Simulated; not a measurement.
Values are calculated unless marked as measured or tabulated.
Fractional charge and spin in the 7p shell of moscovium: the spin-up occupation runs from 1 to 2 and the spin-down occupation from 0 to 1; the fullest corner is Mc, [Rn] 5f14 6d10 7s2 7p(up 2, down 1). Code: a radial shooting solver on a logarithmic mesh with Libxc functionals. Model: scalar-relativistic Kohn-Sham, PBE, spin-polarised, spherical densities, finite nucleus; Fermi nuclear charge, rms radius of each element as measured or else 0.836 A^(1/3) + 0.57 fm. Energy (eV) minus the two flat planes that join the four corners (they meet along the diagonal where the two added fractions sum to one electron); zero is where a piecewise linear energy would lie.

down \ up       1     1.5       2
0           0.000  -0.883   0.000
0.5        -0.857   0.165  -0.746
1           0.000  -0.772   0.000

Corners above the fullest one (they belong to Mc+ and the next ion): (up 2, down 0) 6.828 eV, (up 1, down 1) 7.486 eV, (up 1, down 0) 21.508 eV. With half an added electron in each spin the energy lies 0.165 eV from the planes, and with half an added electron in spin up alone -0.883 eV. The planes are only a guide here: the flat-plane condition holds for ground states with one frontier orbital, while this shell is degenerate and averaged over m.

Time and hardware: 9 timed runs behind this took 0.37 to 0.45 s of wall time each (median 0.43 s), on one thread of Intel Xeon Platinum 8559C. The hosts were shared with other jobs.
